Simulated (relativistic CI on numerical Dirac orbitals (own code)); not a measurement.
## One change at a time: U⁴³⁺

Base calculation: Dirac-Coulomb-Breit CI, orbitals from a KLI potential per configuration, QED by a radiative potential, unscaled Slater integrals.

CI space (outside the closed core [Ar] 3d10): 4s2 4p6 4d10 4f3, 4s2 4p6 4d9 4f4, 4s2 4p6 4d10 4f2 5s, 4s2 4p5 4d10 4f4, 4s2 4p6 4d10 4f2 5p, 4s2 4p6 4d10 4f 5s2, 4s 4p6 4d10 4f4, 4s2 4p4 4d10 4f5, 4s2 4p6 4d10 4f 5s 5p, 4s2 4p6 4d10 4f2 5d, 4s2 4p6 4d9 4f3 5s, 4s2 4p6 4d10 4f 5p2, 4s2 4p6 4d10 4f 5s 5d, 4s2 4p6 4d9 4f2 5s2, 4s2 4p6 4d10 4f2 5f, 4s2 4p6 4d9 4f3 5p, 4s2 4p6 4d10 4f 5p 5d, 4p6 4d10 4f5, 4s2 4p6 4d10 4f2 5g, 4s2 4p6 4d10 4f2 6s, 4s2 4p6 4d10 4f 5d2, 4s2 4p6 4d10 4f2 6p, 4s2 4p5 4d10 4f3 5s, 4s2 4p5 4d10 4f2 5s2, 4s2 4p6 4d10 4f2 6d, 4s2 4p6 4d10 4f2 6g, 4s2 4p6 4d10 4f2 7s, 4s 4p6 4d10 4f2 5s2, 4p6 4d10 4f4 5s. Levels of other configurations are missing.

Variants: (1) configuration mixing switched off. Shifts of the energy above 4s2 4p6 4d10 4f3 4I°_9/2, in cm⁻¹, for the lowest level and the first level of each name with at least 55 % of one term (blank where a level changes its place among those of its configuration and J or its character, or is not in the variant):

| Level | Base | Δ(1) |
| --- | --- | --- |
| 4s2 4p6 4d10 4f3 4I°_9/2 | 0 | 0 |
| 4s2 4p6 4d10 4f3 4I°_11/2 | 101423 | -363 |
| 4s2 4p6 4d10 4f3 4F°_5/2 | 156389 | +2114 |
| 4s2 4p6 4d10 4f3 4G°_7/2 | 184664 | +2614 |
| 4s2 4p6 4d10 4f3 4D°_1/2 | 205768 | +2965 |
| 4s2 4p6 4d10 4f3 2D°_5/2 | 297184 | +1959 |
| 4s2 4p6 4d10 4f3 4D°_7/2 | 302320 | +4603 |
| 4s2 4p6 4d10 4f3 2P°_1/2 | 313874 | +2385 |
| 4s2 4p6 4d10 4f3 2I°_13/2 | 320201 | +1062 |
| 4s2 4p6 4d10 4f3 2L°_17/2 | 327172 | +1557 |
| 4s2 4p6 4d10 4f3 2F°_7/2 | 395550 | +5848 |

At this charge energies of transitions that change n are usually good to better than 1 %, and those within a shell (Δn = 0) to a few per cent.

Ionisation energy from one configuration of each of the two ions, the ground ones as tabulated or assumed: base 2067.04 eV. The NIST ASD value (theoretical) is 2070 ± 100 eV.

LS names give the leading component of a level, which can be under half, so a name can repeat, a term be missing and a line seem to break the LS rules.

Of two timed runs behind this, the shorter needed 18 s of wall time and the longer 19 s, on one thread (processor not recorded).
